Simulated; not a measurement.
`CS[Si](F)(F)Cl` + HCl → `F[Si](F)(Cl)Cl` + CH₃SH  (ligand exchange at the Si–S bond)

Isolated molecules relaxed with PBE0-D4/def2-TZVP; ΔE leaves out vibrations. CCSD(T)/CBS is the MP2 limit (def2-TZVPP, def2-QZVPP) plus CCSD(T) − MP2 in def2-TZVPP, frozen cores. This one scheme is used for every species. Functionals use def2-TZVPP. One conformer a species, not always the lowest.

(1) Is it downhill or uphill in electronic energy at CCSD(T)/CBS, and by how much? (An estimate is asked.)

(2) What do these levels give: revPBE-D4, r2SCAN-D4, ωB97X-V, ωB97M-V, revPBE, MP2/def2-QZVPP? (An estimate is asked.)

Largest T1 diagnostic among the species: 0.011.

## Answers

(1) The program gave: Downhill: ΔE = -31.1 kJ/mol.

(2) The calculation gave: revPBE-D4 -22.8, r2SCAN-D4 -31.0, ωB97X-V -32.2, ωB97M-V -32.8, revPBE -31.4, MP2/def2-QZVPP -31.6 kJ/mol.

The D4 term adds +7.4 kJ/mol with B3LYP and +4.3 kJ/mol with PBE0; it sums over pairs of atoms, weighted by their polarisabilities, and B3LYP, whose exchange is more repulsive, gets the larger term. From BLYP to BHLYP (50 % exact exchange), in def2-TZVPP and without D4, ΔE moves by −4.1 kJ/mol.

B3LYP here is the variant with VWN-RPA as its local correlation; programs differ in this.

Wall-clock times of runs on species here (2 to 9 atoms): revPBE-D4/def2-TZVPP single point (4 runs), 0.2 to 2.5 s each on 2 to 4 threads; MP2/def2-QZVPP single point, 24 s on 4 threads. They ran on various AMD EPYC, Arm Neoverse and Intel Xeon processors (where recorded). Some hosts were shared, and the program was a development build.
